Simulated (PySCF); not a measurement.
## A run with a changed setting

The sound run of Eu(NC)2 (singlet in the valence; each metal's 4f electrons, 7 of them, lie in its core potential, out of spins and levels) uses PySCF 2.14.0, RKS PBE, Eu lcecp-0-SVP with ECP53, N def2-SVP, C def2-SVP; non-relativistic Hamiltonian with scalar-relativistic core potentials where named; density fitting; no spin-orbit coupling, grid (50, 194), threshold 1e-8 and 55 cycles at the relaxed geometry. This run, with dm0 from free metal ions and neutral atoms, differs:

```python
mol = gto.M(atom='''
Eu     0.03863    -0.24793     0.00000
N     -0.10687     0.68590     2.28961
C      0.06383    -0.40971     2.72697
N     -0.10687     0.68590    -2.28961
C      0.06383    -0.40971    -2.72697''',
    basis={'Eu': 'lcecp-0-SVP', 'N': 'def2-SVP', 'C': 'def2-SVP'},
    ecp={'Eu': 'lcecp-0-SVP'},
    charge=0, spin=0)
mf = dft.RKS(mol, xc='PBE')
mf.grids.atom_grid = (10, 14)  # f atoms: unpruned
mf = mf.density_fit()  # fitting sets: Eu AutoAux, N def2-universal-JKFIT, C def2-universal-JKFIT
mf.conv_tol = 1e-08; mf.max_cycle = 55
mf.kernel(dm0)
mf.nuc_grad_method().kernel()
```

Task: What was changed, and how did it end?

Result: The integration grid was changed. It converged in 12 cycles, -4.942 eV from the sound run, largest force component 1.24 eV/Å. These settings are unsound on purpose: the numbers aren't the compound's.
```
init E= -222.324390693403
cycle= 1 E= -210.240580512022  delta_E= 12.1  |g|= 3.51  |ddm|= 5.41
cycle= 2 E= -195.212355908213  delta_E=   15  |g|= 4.99  |ddm|= 8.69
cycle= 3 E= -214.79300657406  delta_E= -19.6  |g|= 0.648  |ddm|= 7.29
cycle= 4 E= -214.795249626371  delta_E= -0.00224  |g|= 0.693  |ddm|= 1.33
cycle= 5 E= -214.822347595611  delta_E= -0.0271  |g|= 0.524  |ddm|= 0.742
...
cycle= 10 E= -214.923606563794  delta_E= -9.34e-07  |g|= 0.000212  |ddm|= 0.00319
cycle= 11 E= -214.923606579531  delta_E= -1.57e-08  |g|= 4.83e-05  |ddm|= 0.000388
cycle= 12 E= -214.923606580341  delta_E= -8.1e-10  |g|= 1.03e-05  |ddm|= 9.31e-05
Extra cycle  E= -214.923606580343  delta_E= -1.53e-12  |g|= 9.93e-06  |ddm|= 2.37e-05
converged SCF energy = -214.923606580343
```

Run from Python with OMP_NUM_THREADS=2; the lines above give its settings. Where DIIS fails, smearing, a level shift and second-order steps follow.
It took 4.3 s on 2 threads of Arm Neoverse N1, with other jobs on the host.

A frequency check found unstable modes (1, the lowest at -36 cm⁻¹), so the relaxed geometry is a saddle point, or these are noise. An lcecp potential fixes the number of 4f electrons, so in runs with it no electron can move into or out of that shell.
